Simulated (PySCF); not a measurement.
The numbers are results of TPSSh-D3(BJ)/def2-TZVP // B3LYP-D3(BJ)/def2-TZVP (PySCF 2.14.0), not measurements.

```python
import json, numpy as np
from pyscf import gto, dft
from fastk import lowrank_exchange
atoms = """
C      1.147959    -0.328860    -0.106941
C      0.033157     0.198280     0.400829
N     -1.170478     0.386390    -0.263595
H      1.189211    -0.721918    -1.115782
H      2.053415    -0.360134     0.479366
H      0.029993     0.585854     1.414171
H     -1.997065     0.375196     0.311378
H     -1.286193    -0.134808    -1.119424
"""
def scf(charge, spin, dm0=None):
    mol = gto.M(atom=atoms, basis='def2-tzvp', ecp={}, charge=charge, spin=spin, verbose=4, max_memory=3780)
    mf = dft.KS(mol, xc='tpssh').density_fit(auxbasis="def2-universal-jkfit")
    mf.disp = 'd3bj'
    mf.grids.level = 3
    mf.conv_tol = 1e-8
    mf.max_cycle = 60
    mf.kernel(dm0)
    if not mf.converged:
        mf = mf.newton().run(mf.mo_coeff, mf.mo_occ).undo_soscf()
    return mf
mf = scf(0, 0)
lowrank_exchange(mf)  # same exchange matrices as the stock routine, built faster for response steps
e, occ = np.ravel(mf.mo_energy), np.ravel(mf.mo_occ)
ev = 27.211386245988
occupied, empty = np.sort(e[occ > 0]) * ev, np.sort(e[occ == 0]) * ev
print("highest occupied levels (eV):", np.round(occupied[-6:], 3))
print("lowest empty levels (eV):", np.round(empty[:6], 3))
res = dict(converged=bool(mf.converged), energy=mf.e_tot, dispersion=float(mf.get_dispersion()) if mf.do_disp() else 0.0, nlc=bool(mf.do_nlc()), nao=mf.mol.nao, cycles=mf.cycles,
           occupied=occupied[-8:].tolist(), empty=empty[:8].tolist(), dipole=mf.dip_moment().tolist(), s2=float(mf.spin_square()[0]),
           mulliken=mf.mulliken_pop(verbose=3)[1].tolist(), meta_lowdin=mf.mulliken_meta(verbose=3)[1].tolist())
mf.grids = dft.gen_grid.Grids(mf.mol).set(level=2).build()  # coarser grid for the response steps
for singlet, n in ((True, 6), (False, 3)):
    td = mf.TDA(); td.singlet = singlet; td.nstates = n; td.conv_tol = 1e-4; td.kernel(); td.analyze(verbose=3)
    res["singlets" if singlet else "triplets"] = dict(e=(td.e * ev).tolist(), converged=np.ravel(td.converged).tolist(), f=td.oscillator_strength().tolist() if singlet else None)
dm = mf.make_rdm1()
res["vertical"] = []
for charge, spin in [(1, 1)]:
    ion = scf(charge, spin, np.array([dm / 2, dm / 2]) if dm.ndim == 2 else dm.sum(0))
    res["vertical"].append(dict(charge=charge, spin=spin, energy=ion.e_tot, converged=bool(ion.converged), s2=float(ion.spin_square()[0]), homo=float(np.ravel(ion.mo_energy)[np.ravel(ion.mo_occ) > 0].max() * ev)))
json.dump(res, open("result.json", "w"))
```

Output (fastk is a local helper that only speeds up exchange builds; the second block of atomic charges is the meta-Löwdin one):

```
nuclear repulsion = 71.6643877415175
number of shells = 53
number of NR pGTOs = 178
number of NR cGTOs = 123
basis = def2-tzvp
ecp = {}

******** <class 'pyscf.df.df_jk.DFRKS'> ********
method = DFRKS
initial guess = minao
damping factor = 0
level_shift factor = 0
DIIS = <class 'pyscf.scf.diis.CDIIS'>
diis_start_cycle = 1
diis_space = 8
diis_damp = 0
SCF conv_tol = 1e-08
SCF conv_tol_grad = None
SCF max_cycles = 60
direct_scf = False
XC library pyscf.dft.libxc version 7.1.2
    S. Lehtola, C. Steigemann, M. J. T. Oliveira, and M. A. L. Marques,  SoftwareX 7, 1–5 (2018)
XC functionals = tpssh
    V. N. Staroverov, G. E. Scuseria, J. Tao, and J. P. Perdew,  J. Chem. Phys. 119, 12129 (2003)
radial grids:
    Treutler-Ahlrichs [JCP 102, 346 (1995); DOI:10.1063/1.469408] (M4) radial grids

becke partition: Becke, JCP 88, 2547 (1988); DOI:10.1063/1.454033
grids dens level: 3
symmetrized grids: False
small_rho_cutoff = 0
Initial guess from minao.
tot grids = 91184
******** <class 'pyscf.df.df.DF'> ********
auxbasis = def2-universal-jkfit
Calc dispersion correction with DFTD3.
Parameters: xc=tpssh, version=d3bj, atm=False
init E= -134.171605487449
  HOMO = -0.266036438108703  LUMO = -0.057544562944873  gap/eV = 5.67335
cycle= 1 E= -133.962478448325  delta_E= 0.209  |g|= 0.439  |ddm|= 1.93
  HOMO = -0.117843241837143  LUMO = 0.0402788808311527  gap/eV = 4.30272
cycle= 2 E= -133.931912566155  delta_E= 0.0306  |g|= 0.554  |ddm|= 0.789
  HOMO = -0.194326940414967  LUMO = 0.024383722875971  gap/eV = 5.95142
cycle= 3 E= -134.010580956603  delta_E= -0.0787  |g|= 0.0746  |ddm|= 0.472
  HOMO = -0.197345672517606  LUMO = 0.0204608619480824  gap/eV = 5.92682
cycle= 4 E= -134.011544176192  delta_E= -0.000963  |g|= 0.0457  |ddm|= 0.0825
  HOMO = -0.19552169069523  LUMO = 0.022184530733443  gap/eV = 5.92409
cycle= 5 E= -134.012065823352  delta_E= -0.000522  |g|= 0.00869  |ddm|= 0.0331
  HOMO = -0.195461267590538  LUMO = 0.0226223768865017  gap/eV = 5.93436
cycle= 6 E= -134.012081191178  delta_E= -1.54e-05  |g|= 0.0029  |ddm|= 0.00659
  HOMO = -0.195551521008497  LUMO = 0.0224461065885314  gap/eV = 5.93202
cycle= 7 E= -134.012083009099  delta_E= -1.82e-06  |g|= 0.000325  |ddm|= 0.0019
  HOMO = -0.195551539220247  LUMO = 0.0224580797126984  gap/eV = 5.93234
cycle= 8 E= -134.012083034619  delta_E= -2.55e-08  |g|= 6.65e-05  |ddm|= 0.000401
  HOMO = -0.195553760159605  LUMO = 0.022456346312673  gap/eV = 5.93236
cycle= 9 E= -134.012083035725  delta_E= -1.11e-09  |g|= 8.64e-06  |ddm|= 7.1e-05
  HOMO = -0.195553716433999  LUMO = 0.0224558441354161  gap/eV = 5.93234
Extra cycle  E= -134.012083035699  delta_E= 2.65e-11  |g|= 1.35e-05  |ddm|= 1.97e-05
converged SCF energy = -134.012083035699
highest occupied levels (eV): [-13.716 -12.197 -10.64   -9.503  -8.825  -5.321]
lowest empty levels (eV): [0.611 0.972 1.839 2.478 3.36  3.649]
Calc dispersion correction with DFTD3.
Parameters: xc=tpssh, version=d3bj, atm=False
Dipole moment(X, Y, Z, Debye): -1.56081, -0.47440,  0.18279
 ** Mulliken atomic charges  **
charge of    0C =     -0.35483
charge of    1C =      0.00774
charge of    2N =     -0.45858
charge of    3H =      0.10330
charge of    4H =      0.12279
charge of    5H =      0.10841
charge of    6H =      0.23829
charge of    7H =      0.23289
 ** Mulliken atomic charges  **
charge of    0C =     -0.36511
charge of    1C =      0.00078
charge of    2N =     -0.44081
charge of    3H =      0.10496
charge of    4H =      0.11980
charge of    5H =      0.11343
charge of    6H =      0.23531
charge of    7H =      0.23164
tot grids = 60272

******** <class 'pyscf.tdscf.rks.TDA'> for <class 'pyscf.df.df_jk.DFRKS'> ********
nstates = 6 singlet
deg_eia_thresh = 1.000e-03
wfnsym = None
conv_tol = 0.0001
eigh lindep = 1e-12
eigh level_shift = 0
eigh max_cycle = 100

Excitation energies (eV)
[5.70803886 6.55644064 7.06097812 7.26523117 8.14696204 8.39614482]

** Singlet excitation energies and oscillator strengths **
Excited State   1:      5.70804 eV    217.21 nm  f=0.0078
Excited State   2:      6.55644 eV    189.10 nm  f=0.0116
Excited State   3:      7.06098 eV    175.59 nm  f=0.4340
Excited State   4:      7.26523 eV    170.65 nm  f=0.0528
Excited State   5:      8.14696 eV    152.18 nm  f=0.0098
Excited State   6:      8.39614 eV    147.67 nm  f=0.0023

******** <class 'pyscf.tdscf.rks.TDA'> for <class 'pyscf.df.df_jk.DFRKS'> ********
nstates = 3 triplet
deg_eia_thresh = 1.000e-03
wfnsym = None
conv_tol = 0.0001
eigh lindep = 1e-12
eigh level_shift = 0
eigh max_cycle = 100

Excitation energies (eV)
[4.12710445 5.51526125 6.44365709]

** Triplet excitation energies and oscillator strengths **
Excited State   1:      4.12710 eV    300.41 nm  f=0.0000
Excited State   2:      5.51526 eV    224.80 nm  f=0.0000
Excited State   3:      6.44366 eV    192.41 nm  f=0.0000

nuclear repulsion = 71.6643877415175
number of shells = 53
number of NR pGTOs = 178
number of NR cGTOs = 123
basis = def2-tzvp
ecp = {}

******** <class 'pyscf.df.df_jk.DFUKS'> ********
method = DFUKS
initial guess = minao
damping factor = 0
level_shift factor = 0
DIIS = <class 'pyscf.scf.diis.CDIIS'>
diis_start_cycle = 1
diis_space = 8
diis_damp = 0
SCF conv_tol = 1e-08
SCF conv_tol_grad = None
SCF max_cycles = 60
direct_scf = False
number electrons alpha = 12  beta = 11
XC library pyscf.dft.libxc version 7.1.2
    S. Lehtola, C. Steigemann, M. J. T. Oliveira, and M. A. L. Marques,  SoftwareX 7, 1–5 (2018)
XC functionals = tpssh
    V. N. Staroverov, G. E. Scuseria, J. Tao, and J. P. Perdew,  J. Chem. Phys. 119, 12129 (2003)
radial grids:
    Treutler-Ahlrichs [JCP 102, 346 (1995); DOI:10.1063/1.469408] (M4) radial grids

becke partition: Becke, JCP 88, 2547 (1988); DOI:10.1063/1.454033
grids dens level: 3
symmetrized grids: False
small_rho_cutoff = 0
tot grids = 91184
******** <class 'pyscf.df.df.DF'> ********
auxbasis = def2-universal-jkfit
Calc dispersion correction with DFTD3.
Parameters: xc=tpssh, version=d3bj, atm=False
init E= -134.012083035699
  alpha nocc = 12  HOMO = -0.19555373217468  LUMO = 0.0224563336945393
  beta  nocc = 11  HOMO = -0.324303120609361  LUMO = -0.195553732174687

WARN: HOMO -0.19555373217468 >= LUMO -0.195553732174687

cycle= 1 E= -133.666687768461  delta_E= 0.345  |g|= 0.258  |ddm|= 0.489
  alpha nocc = 12  HOMO = -0.585889430391806  LUMO = -0.286603530172389
  beta  nocc = 11  HOMO = -0.657476184829081  LUMO = -0.497389464600747
  HOMO = -0.585889430392  LUMO = -0.497389464601  gap/eV = 2.40821
cycle= 2 E= -133.671931424396  delta_E= -0.00524  |g|= 0.287  |ddm|= 0.407
  alpha nocc = 12  HOMO = -0.513939771127099  LUMO = -0.227248918080257
  beta  nocc = 11  HOMO = -0.586033315347613  LUMO = -0.42216825057826
  HOMO = -0.513939771127  LUMO = -0.422168250578  gap/eV = 2.49723
cycle= 3 E= -133.708596261125  delta_E= -0.0367  |g|= 0.0449  |ddm|= 0.157
  alpha nocc = 12  HOMO = -0.507761842020642  LUMO = -0.215952859152711
  beta  nocc = 11  HOMO = -0.582351798253899  LUMO = -0.413193563072902
  HOMO = -0.507761842021  LUMO = -0.413193563073  gap/eV = 2.57333
cycle= 4 E= -133.708573771794  delta_E= 2.25e-05  |g|= 0.0468  |ddm|= 0.0483
  alpha nocc = 12  HOMO = -0.507854931435574  LUMO = -0.216002392230809
  beta  nocc = 11  HOMO = -0.578147538284232  LUMO = -0.409624418202668
  HOMO = -0.507854931436  LUMO = -0.409624418203  gap/eV = 2.67299
cycle= 5 E= -133.709694168637  delta_E= -0.00112  |g|= 0.00633  |ddm|= 0.0298
  alpha nocc = 12  HOMO = -0.508809005241709  LUMO = -0.216150947689204
  beta  nocc = 11  HOMO = -0.579287099556055  LUMO = -0.409234007548534
  HOMO = -0.508809005242  LUMO = -0.409234007549  gap/eV = 2.70957
cycle= 6 E= -133.709725910302  delta_E= -3.17e-05  |g|= 0.00278  |ddm|= 0.00709
  alpha nocc = 12  HOMO = -0.509081854190569  LUMO = -0.216104294581402
  beta  nocc = 11  HOMO = -0.579112549082005  LUMO = -0.409051712340066
  HOMO = -0.509081854191  LUMO = -0.40905171234  gap/eV = 2.72196
cycle= 7 E= -133.709731048178  delta_E= -5.14e-06  |g|= 0.00165  |ddm|= 0.00309
  alpha nocc = 12  HOMO = -0.50915748273917  LUMO = -0.216185595193501
  beta  nocc = 11  HOMO = -0.579409614078872  LUMO = -0.409017647164625
  HOMO = -0.509157482739  LUMO = -0.409017647165  gap/eV = 2.72494
cycle= 8 E= -133.709732894238  delta_E= -1.85e-06  |g|= 0.000399  |ddm|= 0.00167
  alpha nocc = 12  HOMO = -0.509134973798545  LUMO = -0.21617146496326
  beta  nocc = 11  HOMO = -0.57939396633407  LUMO = -0.408986435796614
  HOMO = -0.509134973799  LUMO = -0.408986435797  gap/eV = 2.72518
cycle= 9 E= -133.709733015757  delta_E= -1.22e-07  |g|= 0.000107  |ddm|= 0.000493
  alpha nocc = 12  HOMO = -0.509127629349599  LUMO = -0.216170455852051
  beta  nocc = 11  HOMO = -0.579390371522533  LUMO = -0.408983385812355
  HOMO = -0.50912762935  LUMO = -0.408983385812  gap/eV = 2.72506
cycle= 10 E= -133.709733024386  delta_E= -8.63e-09  |g|= 3.29e-05  |ddm|= 0.000125
  alpha nocc = 12  HOMO = -0.509129291495647  LUMO = -0.216171428506335
  beta  nocc = 11  HOMO = -0.579389843756597  LUMO = -0.408985917740395
  HOMO = -0.509129291496  LUMO = -0.40898591774  gap/eV = 2.72504
Extra cycle  E= -133.70973302493  delta_E= -5.45e-10  |g|= 2.96e-05  |ddm|= 4.18e-05
converged SCF energy = -133.70973302493  <S^2> = 0.76383104  2S+1 = 2.0137835
```

Cost: about 2.9 core-minutes (a rough figure).
